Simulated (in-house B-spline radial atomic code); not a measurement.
Successive ionisation energies of bohrium; each step leads to the configuration of the next row (after the last: [Ar] 3d9). Dirac energy differences include first-order Breit, QED and recoil terms. NIST's values go from ground level to ground level; the uncertainty of those that are theory runs from under 0.1 % in few-electron ions to several per cent in heavy many-electron ones. Computed with a B-spline radial code for spherical atoms: Dirac-Hartree-Fock, average of the configuration, finite nuclei.

| ion | configuration | ionisation energy (eV) | tabulated value (eV) | tabulated kind | computed minus tabulated (eV) | highest orbital | largest mean radius (bohr) |
| --- | --- | --- | --- | --- | --- | --- | --- |
| Bh74+ | [Ar] 3d10 4s2 4p3 | 6073.3 | 5830 | tabulated theory | 243 | 4p3/2 | 0.25092 |
| Bh75+ | [Ar] 3d10 4s2 4p2 | ? | ? | tabulated theory | ? | ? | ? |
| Bh76+ | [Ar] 3d10 4s2 4p1 | ? | ? | tabulated theory | ? | ? | ? |
| Bh77+ | [Ar] 3d10 4s2 | 7037.2 | 7040 | tabulated theory | -3 | 4s1/2 | 0.22573 |
| Bh78+ | [Ar] 3d10 4s1 | 7144.6 | 7140 | tabulated theory | 5 | 4s1/2 | 0.22496 |
| Bh79+ | [Ar] 3d10 | 11087.5 | 10930 | tabulated theory | 157 | 3d5/2 | 0.12554 |

(1) Fill in the row of Bh75+.

(2) Fill in the row of Bh76+.

(3) Where is the largest jump?

Where a p, d or f electron is removed, the computed value is a mean over both j, so it misses the tabulated one by a part of the spin-orbit splitting; averaging over terms and missing correlation add to the gap, relatively most at low charge.

Answers

(1) ionisation energy (eV): 6169.6; tabulated value (eV): 6650; computed minus tabulated (eV): -480; highest orbital: 4p3/2; largest mean radius (bohr): 0.25002.

(2) ionisation energy (eV): 6266.3; tabulated value (eV): 6760; computed minus tabulated (eV): -494; highest orbital: 4p3/2; largest mean radius (bohr): 0.24913.

(3) From Bh78+ to Bh79+, by a factor of 1.55 (7144.6 to 11087 eV); the highest orbital goes from 4s1/2 to 3d5/2.

Timing: 7 timed runs behind this needed 0.48 to 0.67 s of wall time each (median 0.56 s), on one thread (processor not recorded).
